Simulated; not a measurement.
Reactions of C2H7ClOSi (`OC(Cl)C[SiH3]`).

Isolated molecules relaxed with PBE0-D4/def2-TZVP; ΔE leaves out vibrations. CBS: MP2 limit from def2 TZ/QZ plus the TZ coupled-cluster correction, frozen cores. This one scheme is used for every species, atoms too. For atomizations the MP2-based limit and the directly extrapolated one differ by several kJ/mol either way, and by 10 to 25 for some Ge, Se and Sn compounds, so smaller differences from it don't rank the levels. No spin–orbit coupling; open shells (•) take unrestricted orbitals. Spin–orbit coupling would lower the free atoms: a little for C, Cl, O, Si. Each species was taken in one conformer, which may not be the lowest.

(1) Order these by ΔE at CCSD(T)/CBS, lowest first. (Estimate.)
A. `OC(Cl)C[SiH3]` + HCl → `OC(Cl)Cl` + `C[SiH3]`
B. `OC(Cl)C[SiH3]` → `CC(O)Cl` + `[SiH2]`
C. `OC(Cl)C[SiH3]` → `CCO[SiH2]Cl`
D. `OC(Cl)C[SiH3]` + `C[SiH2][AlH][OH]` → `C[SiH2][AlH][O][SiH3]` + `CC(O)Cl`
E. `OC(Cl)C[SiH3]` → 2 C• + Cl• + 7 H• + O• + Si•
F. `OC(Cl)C[SiH3]` → `[CH2]` (triplet) + `OC([SiH3])Cl`

Largest T1 diagnostic: 0.014, for `[SiH2]`.

Results:

(1) C (-58.3 kcal/mol), D (-27.5 kcal/mol), A (+7.4 kcal/mol), B (+54.6 kcal/mol), F (+111.5 kcal/mol), E (+1004.7 kcal/mol).

Wall-clock times of runs on species here (2 to 14 atoms): PBE0-D4/def2-TZVP relaxation (11 runs), 0.65 s to 2.2 min each; PBE0-D4/def2-TZVP vibrational analysis (10 runs), 0.9 s to 5.1 min each. They ran on 2 to 4 threads of various AMD EPYC, Arm Neoverse and Intel Xeon processors (where recorded). Some hosts were shared, and the program was a development build.
